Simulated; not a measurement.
All-electron atom: Ag+ in [Ar] 3d10 4s2 4p5 4d10 5s1 (not the ground configuration).

Method: scalar-relativistic Kohn-Sham, r2SCAN, spin-polarised, spherical densities, finite nucleus; open shells are filled with parallel spins first (spin-orbit coupling, left out, can overturn this in heavy ions); meta-GGA in the generalised Kohn-Sham scheme; Fermi nuclear charge, rms radius 4.5454 fm; computed with a radial shooting solver on a logarithmic mesh with Libxc functionals.

Energy parts (eV):
part                       energy
total                 -144607.480
kinetic                150233.369
electron-nucleus      -348897.572
Hartree                 58111.259
exchange-correlation    -4054.537

Orbitals (lengths in bohr, moments of r in powers of bohr; <r^-3> diverges for s and p1/2; r(max) is where P^2 peaks; r(90%) holds 90 % of the orbital's charge):
orbital  occ.  eigenvalue (eV)   r(max)      <r^4>  r(90%)  <r^-3>
1s up       1        -25396.61  0.02016  4.460e-06  0.0558       -
1s down     1        -25396.21  0.02016  4.460e-06  0.0558       -
2s up       1        -3766.767   0.1139  0.0007917   0.208       -
2s down     1        -3766.652   0.1139  0.0007916   0.208       -
2p up       3        -3377.603  0.09115  0.0005687   0.192    3780
2p down     3        -3377.304  0.09116  0.0005687   0.192    3779
3s up       1        -709.1576   0.3320    0.03666   0.541       -
3s down     1        -708.9163   0.3321    0.03662   0.541       -
3p up       3        -580.2807   0.3255    0.03936   0.552   678.1
3p down     3        -579.9655   0.3255    0.03930   0.552   677.7
3d up       5        -377.4767   0.2744    0.03802   0.546   92.16
3d down     5        -377.1182   0.2744    0.03790   0.546   92.17
4s up       1        -112.7601   0.8222      1.316    1.32       -
4s down     1        -111.0245   0.8232      1.329    1.32       -
4p up       3         -75.0539   0.8741      2.004    1.46   111.8
4p down     2         -73.4716   0.8758      2.022    1.47   110.9
4d up       5         -21.0585    1.015      8.501    2.07   9.444
4d down     5         -19.7454    1.020      8.352    2.07   9.348
5s up       1         -13.5381    2.295      101.6    3.93       -
5s down     0         -11.7210    2.281      110.2    4.01       -

The highest occupied level is 5s up at -13.538 eV. Spin moment in Bohr magnetons: 2. The spin density at the nucleus is 27.43 e/bohr^3 (1s -0.98, 2s 0.55, 3s 1.25, 4s 1.24, 5s 25.37).

Timing: the calculation behind this took 0.27 s (wall time) on one thread (processor not recorded).
